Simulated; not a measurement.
Calculated with an electronic-structure code (gas phase, PBE0-D4/def2-TZVP geometries, no zero-point term in ΔE). CCSD(T)/CBS is the MP2 limit (def2-TZVPP, def2-QZVPP) plus CCSD(T) − MP2 in def2-TZVPP, frozen cores. This one scheme is used for every species. Functionals use def2-TZVPP. B3LYP here is the variant with VWN-RPA as its local correlation; programs differ in this.

Reaction (hydrogenolysis of a C–Al bond): `C#CC#[C][AlH2]` + H₂ → `C#CC#C` + `[AlH3]`

| level | ΔE (kcal/mol) |
| --- | --- |
| r2SCAN0-D4 | 13.6 |
| ωB97X-V | 11.5 |
| B2PLYP | 12.9 |
| B3LYP | 11.8 |
| r2SCANh | 14.1 |
| r2SCAN0 | 13.3 |
| BHLYP | 10.8 |
| SCS-MP2/def2-TZVPP | 13.5 |

Question: What does CCSD(T)/CBS give? (Best estimate.)

Answer: Computed: +13.1 kcal/mol. The listed levels differ from it by 0.5, -1.6, -0.2, -1.3, 1.0, 0.2, -2.3, 0.4 kcal/mol.

Largest T1 diagnostic among the species: 0.014.

Leaving LDA and LC-ωPBE aside and taking each functional with its dispersion term where it has one, the values, not all of them listed here, spread over 3.5 kcal/mol, from CAM-B3LYP-D4 to r2SCAN-D4. In def2-TZVPP, CCSD(T) changes the Hartree–Fock value by +4.3 kcal/mol (the triples alone add +1.3 kcal/mol) and MP2 changes it by +6.3 kcal/mol. At CCSD(T), def2-SVP lies −2.3 kcal/mol from the extrapolated value and def2-TZVPP −0.2 kcal/mol.

CCSD(T)/CBS has its own doubt, a few kJ/mol and more with outer-core shells, so smaller differences from it don't rank the levels.

Wall times of runs on species here (2 to 8 atoms): CCSD(T)/def2-SVP single point (4 runs), 0.1 to 5.5 s each on 2 to 4 threads; r2SCAN0-D4/def2-TZVPP single point (4 runs), 0.15 to 9 s each on 2 to 4 threads; PBE0-D4/def2-TZVP relaxation (4 runs), 0.15 to 31 s each on 2 to 4 threads; MP2/def2-QZVPP single point, 31 s on 2 threads. They ran on Arm Neoverse N1 or Arm Neoverse V1 (where recorded). Some hosts were shared, and the program was a development build.
